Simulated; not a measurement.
Results of a calculation; reference values are marked as such.
Coulomb parameter of the 6d shell of the seaborgium ion Sg3+ in the model configuration [Rn] 5f14 6d1 7p2, as a second difference U = [E(n + 1) + E(n - 1) - 2 E(n)] / (1)^2 with all orbitals relaxed. "Bare": the charge of the atom changes with n. "Screened": the 7p shell takes up the change at fixed total charge, which measures U(6d,6d) + U(7p,7p) - 2 U(6d,7p). Code: a radial shooting solver on a logarithmic mesh with Libxc functionals. Model: scalar-relativistic Kohn-Sham, PBE, spin-unpolarised, spherical densities, finite nucleus; Fermi nuclear charge, rms radius 5.97 fm (estimated from 0.836 A^(1/3) + 0.57 fm).

| case | configuration | E - E(n) (eV) |
|---|---|---|
| start | [Rn] 5f14 6d1 7p2 | 0.000 |
| bare +1 | [Rn] 5f14 6d2 7p2 | -29.424 |
| bare -1 | [Rn] 5f14 7p2 | 40.306 |
| screened +1 | [Rn] 5f14 6d2 7p1 | -10.888 |
| screened -1 | [Rn] 5f14 7p3 | 12.168 |

U(bare) = 10.882 eV, U(screened by 7p) = 1.281 eV, against the Slater integral F0(6d,6d) = 13.046 eV with frozen orbitals.

Run times: 5 timed runs behind this took 0.2 to 0.22 s of wall time each (median 0.21 s), on one thread (processor not recorded).
